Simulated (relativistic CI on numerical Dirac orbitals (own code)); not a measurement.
## Energy levels of Mt⁸⁶⁺

Calculated at this level of theory: Dirac-Coulomb-Breit CI, separate exchange-only KLI orbitals for each configuration, a model potential for QED, unscaled Slater integrals (own radial code, finite nucleus).

Configuration list (outside the closed core [Ne]): 3s²3p⁶3d⁵, 3s²3p⁵3d⁶, 3s²3p⁴3d⁷, 3s3p⁶3d⁶, 3p⁶3d⁷, 3s3p⁵3d⁷, 3s²3p⁶3d⁴4s, 3s²3p⁶3d⁴4p, 3s²3p⁴3d⁶4s, 3s²3p⁶3d⁴4d, 3s²3p⁵3d⁵4s, 3s²3p⁶3d⁴4f, 3s²3p⁴3d⁶4p, 3s²3p⁶3d³4s², 3s²3p⁵3d⁵4p, 3s²3p⁶3d³4s4p, 3s3p⁵3d⁶4s, 3s²3p⁶3d³4s4d, 3s²3p⁶3d⁴5s, 3s²3p⁶3d³4p², 3s²3p⁵3d⁴4s², 3s3p⁶3d⁵4s, 3s²3p⁶3d⁴5d, 3s²3p⁶3d⁴5g, 3s²3p⁶3d³4d², 3p⁶3d⁵4s². Levels of other configurations are missing.

```
No.  Configuration  Term     J   E (eV)   %  Next component (%)  Lifetime (s)
 41      3s²3p⁶3d⁵    ²G   9/2  1329.23  45               21 ⁴F      8.45e-10
 42      3s²3p⁶3d⁵    ²D   5/2  1338.07  51               23 ²F      8.17e-10
 43      3s²3p⁶3d⁵    ²G   7/2  1344.17  43               37 ²F      8.30e-10
 44      3s²3p⁶3d⁵    ²S   1/2  1353.60  40               32 ²P      8.38e-10
 45     3p⁵3d⁶(5D)   ⁶F°  11/2  1379.96  46              20 ²H°      9.89e-12
 46      3s²3p⁶3d⁵    ²D   3/2  1382.78  72               14 ²P      7.64e-10
 47     3p⁵3d⁶(5D)   ⁶F°   9/2  1384.29  36              19 ⁴F°      4.76e-12
 48     3p⁵3d⁶(3G)   ⁴H°  13/2  1385.03  66              23 ⁴I°      4.45e-12
 49     3p⁵3d⁶(3H)   ⁴I°  15/2  1395.54  63              37 ²K°      3.02e-11
 50     3p⁵3d⁶(3P)   ⁴P°   5/2  1397.91  24              18 ²F°      2.14e-12
 51     3p⁵3d⁶(3F)   ²D°   3/2  1398.30  31              26 ⁴F°      2.52e-12
 52     3p⁵3d⁶(3F)   ⁴F°   7/2  1398.63  32              19 ⁶D°      6.96e-13
 53     3p⁵3d⁶(5D)   ⁶D°   9/2  1400.51  23              21 ⁴F°      6.53e-13
 54     3p⁵3d⁶(3G)   ²F°   7/2  1403.96  35              18 ⁴D°      1.51e-12
 55     3p⁵3d⁶(3H)   ²I°  13/2  1409.58  46              43 ⁴H°      7.12e-13
 56     3p⁵3d⁶(3G)   ⁴G°  11/2  1413.04  42              25 ⁴H°      6.15e-13
 57     3p⁵3d⁶(3D)   ⁴P°   1/2  1414.23  35              25 ⁴D°      4.01e-12
 58     3p⁵3d⁶(1F)   ²G°   9/2  1415.06  33              28 ⁴F°      1.64e-12
 59     3p⁵3d⁶(3D)   ²P°   3/2  1418.80  25              25 ⁴D°      8.51e-13
 60     3p⁵3d⁶(3P)   ⁴D°   7/2  1422.61  30              17 ²F°      4.19e-12
 61     3p⁵3d⁶(3P)   ⁴D°   5/2  1431.84  19              17 ²F°      2.36e-13
 62     3p⁵3d⁶(3F)   ⁴G°   9/2  1437.32  36              33 ²G°      1.43e-12
 63     3p⁵3d⁶(1S)   ²P°   3/2  1439.98  34              26 ⁴D°      5.21e-13
 64     3p⁵3d⁶(5D)   ⁴D°   5/2  1440.35  42              14 ⁴P°      3.75e-13
 65     3p⁵3d⁶(1G)   ²H°  11/2  1448.05  59              25 ⁴G°      1.16e-11
 66     3p⁵3d⁶(1F)   ²F°   7/2  1449.94  41              23 ²G°      2.82e-13
 67     3p⁵3d⁶(1F)   ²F°   5/2  1453.60  25              21 ²D°      2.20e-13
 68     3p⁵3d⁶(1D)   ²F°   7/2  1454.43  26              24 ⁴D°      2.82e-13
 69     3p⁵3d⁶(3P)   ²D°   3/2  1457.71  41              15 ⁴P°      3.52e-13
 70     3p⁵3d⁶(3D)   ⁴P°   1/2  1460.82  33              27 ⁴D°      1.91e-13
```

Energies count from the lowest computed level; ° marks odd parity; lifetimes are radiative, by E1, M1, E2, M2 decay to levels of this space only. Percentages are summed over parent terms; the parents shown are those of the largest component, closed shells are left out there.

The mean weight of the leading LS term, summed over parents, in these 30 levels is 39 %, and that of the leading jj configuration (from the same eigenvectors) 100 %, so jj coupling describes them better and the LS labels are nominal.

At this charge energies of transitions that change n are usually good to better than 1 %, and those within a shell (Δn = 0) to a few per cent.

LS names give the leading component of a level, which can be under half, so a name can repeat, a term be missing and a line seem to break the LS rules.

The run behind this took 19 s (wall time) on one thread (processor not recorded).
